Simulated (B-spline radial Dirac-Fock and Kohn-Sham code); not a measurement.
# X-ray scattering factor of Gd⁴⁷⁺

System: Gd⁴⁷⁺, [Ne] 3s2 3p5.

These are calculated numbers from an atomic code on a B-spline grid; the model is Dirac-Fock densities. f₀ is the Fourier transform of the spherical electron density, S the Waller-Hartree incoherent function, and s = sin θ/λ.

```
s (Å⁻¹)      f₀       S
      0  17.000   0.000
    0.1  16.966   0.039
   0.12  16.951   0.056
   0.14  16.933   0.076
   0.17  16.902   0.112
    0.2  16.864   0.154
   0.24  16.805   0.221
   0.29  16.717   0.321
   0.34  16.613   0.438
   0.41  16.442   0.628
   0.49  16.212   0.881
   0.59  15.877   1.244
   0.71  15.414   1.734
   0.85  14.803   2.361
   1.02  13.988   3.167
   1.22  12.971   4.126
   1.45  11.791   5.182
   1.74  10.386   6.384
   2.08   8.965   7.578
    2.5   7.612   8.771
   2.99   6.524   9.871
   3.58   5.645  10.928
   4.28   4.842  11.953
```

f₀ starts at the number of electrons, 17, and has fallen to half at s ≈ 2.22 Å⁻¹. The sum of ⟨r²⟩ over the electrons is 0.4632 bohr².
